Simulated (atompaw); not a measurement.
## promethium: PAW (atompaw) pseudisation with LDA (PW92), scalar-relativistic reference atom.

Input for atompaw 4.2.0.5:

```
Pm 61
LDA-PW scalarrelativistic loggrid 2001 logderivrange -11 5 401
6 6 5 4 0 0
6 1 0
5 2 0
4 3 5
0 0 0
c
c
c
c
v
v
c
c
c
v
v
c
v
v
v
3
2.80 2.65 2.40 2.65
n
n
n
y
3.2
n
custom rrkj vanderbiltortho sinc
bessel
2.40
2.05
2.25
2.80
1.20
2.80
1.60
1.60
PWSCFOUT
UPFDX 0.0125d0 UPFXMIN -7.d0 UPFZMESH 61.d0
END
```

Command:

```bash
atompaw < Pm.input > Pm.log
```

The program printed (summary file):

```
Completed calculations for Pm (AE)

 Exchange-correlation type: LDA, Perdew-Wang correlation

 Radial integration grid is logarithmic
 r0 =   1.1058793E-04 h =   6.7458638E-03   n =      2001 rmax =   8.0000000E+01

 Scalar relativistic calculation

 AEatom converged in  38 iterations
   nz     =  61.00
   delta  =       7.595010614867E-17

 All Electron Orbital energies:
  n  l      occupancy      energy
  1  0      2.0000000E+00 -3.3059824E+03
  2  0      2.0000000E+00 -5.3758854E+02
  3  0      2.0000000E+00 -1.1719058E+02
  4  0      2.0000000E+00 -2.3265109E+01
  5  0      2.0000000E+00 -3.0863379E+00
  6  0      2.0000000E+00 -2.7036013E-01
  2  1      6.0000000E+00 -4.8030060E+02
  3  1      6.0000000E+00 -9.9201943E+01
  4  1      6.0000000E+00 -1.7357966E+01
  5  1      6.0000000E+00 -1.6725438E+00
  6  1      0.0000000E+00 -9.3080800E-02
  3  2      1.0000000E+01 -7.4488251E+01
  4  2      1.0000000E+01 -9.0138918E+00
  5  2      0.0000000E+00 -1.4321096E-01
  4  3      5.0000000E+00 -1.7245507E-01

 Total energy
   Total                    :   -20027.03279047249089

 ---
 Completed calculations for Pm (SC)

 Exchange-correlation type: LDA, Perdew-Wang correlation

 Radial integration grid is logarithmic
 r0 =   1.1058793E-04 h =   6.7458638E-03   n =      2001 rmax =   8.0000000E+01

 Scalar relativistic calculation

 SCatom converged in   4 iterations
   nz     =  61.00
   delta  =       3.037931120620E-16

 Valence Electron Orbital energies:
  n  l      occupancy      energy
   5  0      2.0000000E+00 -3.0863379E+00
   6  0      2.0000000E+00 -2.7036013E-01
   5  1      6.0000000E+00 -1.6725438E+00
   6  1      0.0000000E+00 -9.3080800E-02
   4  2      1.0000000E+01 -9.0138918E+00
   5  2      0.0000000E+00 -1.4321096E-01
   4  3      5.0000000E+00 -1.7245507E-01

 Total energy
   Total                    :   -20027.03279047501928
   Valence                  :     -959.73245006922957

 PAW parameters:
       lmax =            3
         rc =    2.8180363904734564
        irc =         1505
   rc_shape =    2.6520292359007502
    rc_vloc =    2.4130195122815716
    rc_core =    2.6520292359007502
   Vloc: truncated form - Vps(r)=A.sin(qr)/r for r<rc
   Projector type: RRKJ pseudization + Vanderbilt ortho.
   Sinc^2 compensation charge shape zeroed at   2.6520E+00

 Number of basis functions     8
 No.   n  nodes  l      Energy         Cp coeff         Occ
  1    5    4    0   -0.3086338E+01 -0.3619544E+00  0.2000000E+01
  2    6    5    0   -0.2703601E+00 -0.3683869E+02  0.2000000E+01
  3    5    3    1   -0.1672544E+01 -0.1549692E+01  0.6000000E+01
  4    6    4    1   -0.9308080E-01 -0.8231619E+01  0.0000000E+00
  5    4    1    2   -0.9013892E+01 -0.9603195E-01  0.1000000E+02
  6    5    2    2   -0.1432110E+00 -0.5548057E+01  0.0000000E+00
  7    4    0    3   -0.1724551E+00 -0.1954489E+00  0.5000000E+01
  8  999    1    3    0.3200000E+01 -0.4661145E+00  0.0000000E+00

 Eigenvalues of overlap operator (in the basis of projectors):
    1        6.78550235E-02
    2        1.09235694E-01
    3        3.58448416E-01
    4        1.93867002E+00
    5        1.59872914E+01
    6        3.06608026E+01
    7        3.42582166E+01
    8        5.03013571E+01

 Orbital leakage outside PAW augmentation regions
   orb  is_core?  %out_of_sphere
   1 0    T           0.00
   2 0    T           0.00
   3 0    T           0.00
   4 0    T           0.00
   5 0    F           1.13
   6 0    F          86.22
   2 1    T           0.00
   3 1    T           0.00
   4 1    T           0.00
   5 1    F           5.01
   6 1    F          96.13
   3 2    T           0.00
   4 2    F           0.00
   5 2    F          53.28
   4 3    F           2.77

 Summary of PAW energies
   Total valence energy     :   -959.73232606514580
   Smooth energy            :    101.96966156913987
   One center               :  -1061.70198763428562
   Smooth kinetic           :    127.17557446551186
   Vloc energy              :     -2.86854775084835
   Smooth exch-corr         :    -25.05269139619044
   One-center xc            :   -418.04941317642243
```

The run took about 16 s on one core of a shared server CPU.
